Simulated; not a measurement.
`[OH][Y]([F])[F]` + NH₃ → `[NH2][Y]([F])[F]` + H₂O at 400 K and 1 bar (ligand exchange at a Y–O bond).

Calculated with an electronic-structure code (gas phase, PBE0-D4/def2-TZVP geometries, no zero-point term in ΔE). CCSD(T)/CBS adds triple-zeta CCSD(T) − MP2 to the extrapolated MP2 energy (def2 sets, frozen cores). This one scheme is used for every species. def2 core potentials past Kr. For Y outer-core shells are correlated without core-valence functions, which leaves a few kJ/mol of doubt a bond. Each species was taken in one conformer, which may not be the lowest.

```
           species  CCSD(T)/CBS energy (Eh)  H − E (kJ/mol)  S (J/(mol·K))
 `[OH][Y]([F])[F]`               -313.85352            68.5          362.0
               NH₃                -56.50880           104.2          203.1
`[NH2][Y]([F])[F]`               -293.95464           101.0          364.1
               H₂O                -76.37941            69.8          198.6
```

H − E and S are ideal-gas, rigid-rotor, harmonic terms from PBE0-D4/def2-TZVP, for one conformer and one mirror image of each species. 1 Eh = 2625.50 kJ/mol, R = 8.31446 J/(mol·K).

Task: By hand: ΔE, ΔH, ΔS and ΔG.

Result: ΔE = (-293.95464) + (-76.37941) − (-313.85352) − (-56.50880) = 0.02827 Eh = 74.2 kJ/mol. Δ(H − E) = 101.0 + 69.8 − 68.5 − 104.2 = -1.9, so ΔH = 72.3 kJ/mol. ΔS = 364.1 + 198.6 − 362.0 − 203.1 = -2.4 J/(mol·K). ΔG = 72.3 − 400 × (-2.4)/1000 = 73.3 kJ/mol.

Task: By hand: the equilibrium constant, and the temperature at which ΔG would vanish if ΔH and ΔS stayed fixed.

Result: log₁₀ K = −ΔG/(RT ln 10) = -9.6. ΔH and −TΔS have one sign here, so there is no such temperature.

The number of gas molecules stays the same, so ΔS is small and ΔH decides. A doubt of 5 kJ/mol in ΔE shifts log₁₀ K by 0.7 here. Other conformers and mirror images would add mixing entropy, several J/(mol·K) or more a flexible species. Modes under 60 cm⁻¹, often nearly free rotors, make the harmonic entropy too high. These are equilibria of isolated gas molecules and say nothing of rates. Largest T1 diagnostic: 0.015 (customary marks: 0.02 for closed shells, 0.045 for open ones).

ΔS is within the doubt of such terms, so its sign, and with it that verdict, could turn.

Wall times of runs on species here (3 to 6 atoms): PBE0-D4/def2-TZVP relaxation (4 runs), 0.8 to 42 s each; PBE0-D4/def2-TZVP vibrational analysis (4 runs), 0.8 s to 2.2 min each. They ran on 2 to 4 threads of AMD EPYC 7R13 or Arm Neoverse V1 (where recorded). Some hosts were shared, and the program was a development build.
